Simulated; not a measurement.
Consider the ligand exchange at a Zn–Se bond: `O=C[Se][Zn][Cl]` + `CNC` → `C[N](C)[Zn][Cl]` + `O=C[SeH]`.

Program: an electronic-structure code. Geometries: PBE0-D4/def2-TZVP. ΔE: electronic, gas phase. CCSD(T)/CBS adds triple-zeta CCSD(T) − MP2 to the extrapolated MP2 energy (def2 sets, frozen cores). Functionals use def2-TZVPP. B3LYP here is the variant with VWN-RPA as its local correlation; programs differ in this. HSE06 is defined as in plane-wave codes. For Se outer-core shells are correlated without core-valence functions, which leaves a few kJ/mol of doubt a bond. Scalar relativity is left out up to krypton. Each species was taken in one conformer, which may not be the lowest. Close contacts that the SMILES don't draw, and that count in the energies: Zn···O 2.19 Å in `O=C[Se][Zn][Cl]`.

Problem. Is it downhill or uphill in electronic energy at CCSD(T)/CBS, and by how much? (An estimate is asked.)

Solution. The program gave: Uphill: ΔE = +136.3 kJ/mol.

Problem. What do these levels give: LDA (SPW92), BLYP-D4, r2SCAN-D4, B3LYP-D4, HSE06-D4, ωB97M-V, B2PLYP, PBE, r2SCANh, r2SCAN0, HSE06, HF/def2-TZVPP? (Estimate.)

Solution. The calculation gave: LDA (SPW92) 116.9, BLYP-D4 106.3, r2SCAN-D4 124.9, B3LYP-D4 119.1, HSE06-D4 129.9, ωB97M-V 130.5, B2PLYP 121.7, PBE 115.5, r2SCANh 129.7, r2SCAN0 136.3, HSE06 129.6, HF/def2-TZVPP 151.8 kJ/mol.

Largest T1 diagnostic among the species: 0.016.

In def2-TZVPP, CCSD(T) changes the Hartree–Fock value by −26.6 kJ/mol (the triples alone add −1.3 kJ/mol) and MP2 changes it by −31.4 kJ/mol. At CCSD(T), def2-SVP lies +4.6 kJ/mol from the extrapolated value and def2-TZVPP −11.1 kJ/mol. Leaving LDA and LC-ωPBE aside and taking each functional with its dispersion term where it has one, the values, not all of them listed here, spread over 30.0 kJ/mol, from BLYP-D4 to BHLYP-D4.

Wall times of runs on species here (5 to 11 atoms): BLYP-D4/def2-TZVPP single point (4 runs), 1.4 to 2.6 s each; LC-wPBE/def2-TZVPP single point (3 runs), 1.9 to 3.7 s each; BHLYP-D4/def2-TZVPP single point (4 runs), 1.7 to 6 s each; B97M-V/def2-TZVPP single point (4 runs), 5.5 to 14 s each; PBE0-D4/def2-TZVP relaxation (4 runs), 12 to 76 s each; PBE0-D4/def2-TZVP vibrational analysis (4 runs), 67 s to 2.6 min each. They ran on 2 to 8 threads of various Arm Neoverse processors (where recorded). Some hosts were shared with other jobs. The program was a development build.
